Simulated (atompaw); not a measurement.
**How hard is this Cr (Z = 24) PAW (atompaw) potential?**

| Property | Result |
| --- | --- |
| Element | Cr |
| Generator | atompaw 4.2.0.5 |
| Type | PAW |
| Functional | PBE |
| Relativity | scalar-relativistic |
| Frozen core | [Ar] |
| Valence charge | 6 |
| Reference configuration | 3d5 4s0 4p1 |
| Partial waves | 4s (bound, empty): rc 3.00 bohr; 4s channel at 1.6 Ry: rc 3.00 bohr; 4p (bound): rc 3.00 bohr; 4p channel at 2 Ry: rc 3.00 bohr; 3d (bound): rc 1.75 bohr; 3d channel at 2.2 Ry: rc 1.75 bohr |
| Local potential | bessel scheme, radius 2.30 bohr |
| Core correction | smooth core density matched at 2.65 bohr |
| Augmentation charge | sinc compensation charge, radius 2.35 bohr; PAW radius 3.00 bohr; waves and projectors: custom rrkj gramschmidtortho |

The pseudo-atom Hamiltonian at the reference potential is diagonalised in spherical Bessel functions j_l(qr) that vanish at 20 bohr, with q² up to the cutoff. All-electron valence levels (Ry): 4s -0.3637, 4p -0.1269, 3d -0.3139.

**Question.** How do the lowest levels (Ry) of each channel move with the cutoff, and are there ghosts?

**Answer.**

| cutoff (Ry) | s #1 | p #1 | p #2 | d #1 | f #1 | Σ f·Δε (mRy) |
| --- | --- | --- | --- | --- | --- | --- |
| 8 | -0.3637 | -0.1269 | 0.0194 | -0.0104 | 0.0814 | 1517.6 |
| 15 | -0.3638 | -0.1269 | 0.0194 | -0.2132 | 0.0814 | 503.4 |
| 21 | -0.3638 | -0.1269 | 0.0194 | -0.2931 | 0.0814 | 104.0 |
| 35 | -0.3638 | -0.1269 | 0.0194 | -0.3133 | 0.0814 | 2.9 |
| 45 | -0.3638 | -0.1269 | 0.0194 | -0.3135 | 0.0814 | 1.8 |
| 60 | -0.3638 | -0.1269 | 0.0194 | -0.3139 | 0.0814 | 0.2 |
| 400 | -0.3638 | -0.1269 | 0.0194 | -0.3139 | 0.0814 | 0.0 |

Result: no extra level below or beside the all-electron valence levels (s, p, d, f tested); 10 mRy is reached at 35 Ry and 1 mRy at 50 Ry.

The atompaw run behind this took 4.7 s (wall time) on one thread (processor not recorded).
